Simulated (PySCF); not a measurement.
(Me)3Ti-S-SiH3, C3H12SSiTi (singlet state).
Cartesian coordinates in Å at the PBE0-D3(BJ)/def2-SVP level; atoms count from 1:
```
atom  x, y, z in Å
Ti1    0.1829    0.1055    0.4725
C2     1.0688   -1.5247   -0.3970
C3     1.1755    0.4826    2.2130
C4     0.5307    1.7437   -0.7063
S5    -2.0536   -0.1471    0.9593
Si6   -2.5652   -0.6589   -1.0506
H7     1.2190   -1.3359   -1.4738
H8     2.0517   -1.6718    0.0853
H9     0.4606   -2.4351   -0.2648
H10    2.1863    0.8645    1.9883
H11    1.2522   -0.4528    2.7934
H12    0.6155    1.2344    2.7946
H13    0.3268    2.6484   -0.1077
H14   -0.0873    1.7656   -1.6178
H15    1.5987    1.7291   -0.9887
H16   -1.3442   -0.5665   -1.9154
H17   -3.0882   -2.0541   -1.1248
H18   -3.5865    0.2898   -1.5818
```

The closed-shell ground state was solved at several levels (PySCF, density fitting, gas phase, non-relativistic).

| level | basis functions | total energy (Eh) | HOMO (eV) | LUMO (eV) | gap (eV) | dipole (D) |
| --- | --- | --- | --- | --- | --- | --- |
| PBE0/def2-SVPD | 241 | -1657.7101 | -7.46 | -1.99 | 5.47 | 1.47 |
| B3LYP/pcSseg-1 (pcSseg-2 on Ti) | 232 | -1658.7753 | -7.23 | -2.21 | 5.02 | 1.50 |
| PBE/pcSseg-1 (pcSseg-2 on Ti) | 232 | -1657.9941 | -6.29 | -3.15 | 3.14 | 1.41 |

(1) What might PBE0/pcSseg-1 (pcSseg-2 on Ti) (232 basis functions) give for the same quantities?

(2) Over all these levels, which gives the widest orbital gap and which the narrowest?

(3) In the pcSseg-1 (pcSseg-2 on Ti) basis, how does the gap go with the fixed share of exact exchange?

(4) How far do the dipole and the HOMO energy spread over the levels?

## Answers

(1) Total energy -1658.0781 Eh, HOMO -7.49 eV, LUMO -1.96 eV, gap 5.53 eV, dipole 1.59 D.

(2) PBE0/pcSseg-1 (pcSseg-2 on Ti) (global hybrid, 25 % exact exchange) has the widest, 5.53 eV, and PBE/pcSseg-1 (pcSseg-2 on Ti) (GGA) the narrowest, 3.14 eV. The two share the basis. From the narrowest to the widest the HOMO moves by -1.20 eV and the LUMO by +1.19 eV.

(3) PBE (0 %) 3.14 eV; B3LYP (20 %) 5.02 eV; PBE0 (25 %) 5.53 eV. Each rise in the share widens the gap here.

(4) The dipole runs from 1.41 to 1.59 D (mean 1.49 D) and the HOMO from -7.49 to -6.29 eV.

Wall time of the runs with 18 atoms in the input: B3LYP/pcSseg-1 Ti:pcSseg-2 NMR shielding, 40 s; PBE0/pcSseg-1 Ti:pcSseg-2 NMR shielding, 60 s; PBE/pcSseg-1 Ti:pcSseg-2 NMR shielding, 61 s; TDDFT PBE0/def2-SVPD, 69 s. They ran on one thread of Arm Neoverse V1. Each time covers all that its run computed. The hosts were shared with other jobs.
